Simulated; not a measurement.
Reactions of `O[CH2][ZnH]`.

Gas-phase electronic energies from the program, PBE0-D4/def2-TZVP geometries. CBS: MP2 limit from def2 TZ/QZ plus the TZ coupled-cluster correction, frozen cores. This one scheme is used for every species. Functionals use def2-TZVPP. Scalar relativity is left out up to krypton. One conformer a species, not always the lowest. Close contacts that the SMILES don't draw, and that count in the energies: Zn···S 2.57 Å in `N[C](=S)[ZnH]`.

```
                                              reaction  MP2/CBS(def2) (kJ/mol)  ωB97X-V (kJ/mol)
           `O[CH2][ZnH]` + CH₃SH → `C[S][ZnH]` + CH₃OH                    -134              -127
        `O[CH2][ZnH]` + `COC` → `CO[CH2][ZnH]` + CH₃OH                     -12               -10
               `O[CH2][ZnH]` + H₂ → `[CH3][ZnH]` + H₂O                    -156              -142
             `O[CH2][ZnH]` + CH₃SH → `CSCO` + `[ZnH2]`                     -17               -23
      `O[CH2][ZnH]` + `N=CO` → `O/C=[N]/[ZnH]` + CH₃OH                     -78               -71
    `O[CH2][ZnH]` + `O[SiH3]` → `OCO[SiH3]` + `[ZnH2]`                      22                 2
            `O[CH2][ZnH]` + HCl → `Cl[CH2][ZnH]` + H₂O                     -65               -51
   `O[CH2][ZnH]` + `NC(O)=S` → `N[C](=S)[ZnH]` + `OCO`                     -20               -15
`O[CH2][ZnH]` + `O[SiH2]F` → `F[SiH2][O][ZnH]` + CH₃OH                    -130              -127
```

(1) Give the CCSD(T)/CBS values in the same order. (Estimate.)

Largest T1 diagnostic: 0.019, for `N[C](=S)[ZnH]`.

Results:

(1) The program gave: -131, -11, -151, -17, -72, 15, -59, -25, -130 kJ/mol.

Wall times of runs on species here (2 to 10 atoms): PBE0-D4/def2-TZVPP single point (22 runs), 0.05 to 3.5 s each; wB97X-V/def2-TZVPP single point (22 runs), 0.15 to 10 s each; PBE0-D4/def2-TZVP relaxation (22 runs), 0.15 to 41 s each; PBE0-D4/def2-TZVP vibrational analysis (21 runs), 0.15 s to 2.4 min each. They ran on 2 to 4 threads of various AMD EPYC, Arm Neoverse and Intel Xeon processors (where recorded). Some hosts were shared, so the times are rough. The program was a development build.
